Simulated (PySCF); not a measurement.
Cartesian coordinates in Å; atom numbers follow the order of the lines, from 1:
```xyz
18

C    -0.214   -3.730    0.698
C     0.055   -2.656    0.232
C     0.347   -1.374   -0.283
C     1.176   -1.196   -1.327
C     1.485    0.140   -1.861
O     2.231    0.287   -2.814
C     0.850    1.255   -1.180
C     0.005    1.118   -0.130
O    -0.506    2.244    0.392
C    -1.401    2.241    1.489
C    -0.328   -0.236    0.405
O    -1.092   -0.420    1.330
H    -0.442   -4.675    1.093
H     1.648   -2.037   -1.814
H     1.074    2.245   -1.548
H    -1.618    3.293    1.674
H    -2.326    1.711    1.254
H    -0.952    1.796    2.378
```

PySCF 2.14.0 with density-fitted response routines calculation with σ from GIAO-PBE0/pcSseg-1 and geometry from GFN2-xTB; in vacuum, non-relativistic, equivalent nuclei averaged, a single conformation.

Scale: ¹³C (186.93 ppm) vs TMS (reference shieldings calculated alike).

Do the ¹³C shifts follow the atomic charges (in e)? Tabulate both.

Results:


```
atoms  hybridisation  δ (ppm)  σ para (ppm)  Hirshfeld    IAO  Mulliken  ESP-fitted
   C5            sp2    191.9          -254      +0.13  +0.34     +0.32       +0.78
  C11            sp2    188.0          -247      +0.15  +0.33     +0.39       +0.60
   C8            sp2    161.9          -235      +0.09  +0.18     +0.20       +0.25
   C4            sp2    144.7          -205      -0.02  -0.14     +0.02       -0.35
   C3            sp2    131.8          -211      +0.01  -0.05     -0.46       -0.16
   C7            sp2    120.6          -187      -0.08  -0.24     -0.15       -0.63
   C1             sp    103.8          -176      -0.08  -0.19     -0.33       -0.46
   C2             sp     82.0          -139      -0.05  -0.02     +0.52       +0.16
  C10            sp3     61.9          -118      -0.04  -0.21     -0.02       -0.23
```

Correlation coefficients of δ with charge over these carbons: Hirshfeld +0.83, IAO +0.81, Mulliken +0.28, ESP-fitted +0.64; with the paramagnetic shielding -0.99. Among the 6 sp2 carbons alone: Hirshfeld +0.96, IAO +0.96, Mulliken +0.88, ESP-fitted +0.97. With so few points, grouped by hybridisation, these coefficients are fragile. Charge is one influence among several: hybridisation and low-lying excitations act through the paramagnetic term.

Shifts are as computed. Against solution values, carbons near 30 ppm lie about +3 ppm off and those near 130 ppm about +5 ppm. Of 1211 compounds with measured shifts, 218 miss one by over three times the rms of a fit or turn the order of signals round; such compounds aren't used in these exercises.

Timing: the PBE0/pcSseg-1 NMR shielding run behind this (18 atoms in its input) took 70 s of wall time on one thread (processor not recorded).
